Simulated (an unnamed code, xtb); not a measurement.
One start, two levels: [InOCl2]−, start shape: T-shaped, trans Cl/Cl.

```xyz
4

In     0.0262    -0.3647     0.3347
Cl     0.8249     1.3284     2.1168
Cl    -0.7725    -2.0577    -1.4473
O     -0.0785     1.0941    -1.0043
```
Charge -1, spin multiplicity 1.

With GFN2-xTB in xtb 6.7.1 the first stationary point (minimum) lies 35.4 kcal/mol below the start; the intended bonds are there, in a shape that is trigonal planar; point group C2v.

What does PBE0-D3(BJ)/def2-TZVPD with def2 ECPs, restricted (unnamed code) give from the same start?

The same connectivity: the first stationary point (minimum) lies 52.7 kcal/mol below the start; the intended bonds are there, in a shape that is planar with angles of 99°, 130° and 130°; point group C2v.
Bonds (Å): In1–Cl2 2.411, In1–Cl3 2.411, In1–O4 1.877; angles (°): Cl2–In1–Cl3 99.4, Cl2–In1–O4 130.3, Cl3–In1–O4 130.3.  Bonds are judged by distance (1.2 times the sum of covalent radii, 1.32 for bridging hydrogen, 1.5 where pieces are held stiffly; atoms across a flat four-ring of two O, N, S or halogen bridges, and doubly bridged s-block atoms, are not joined).
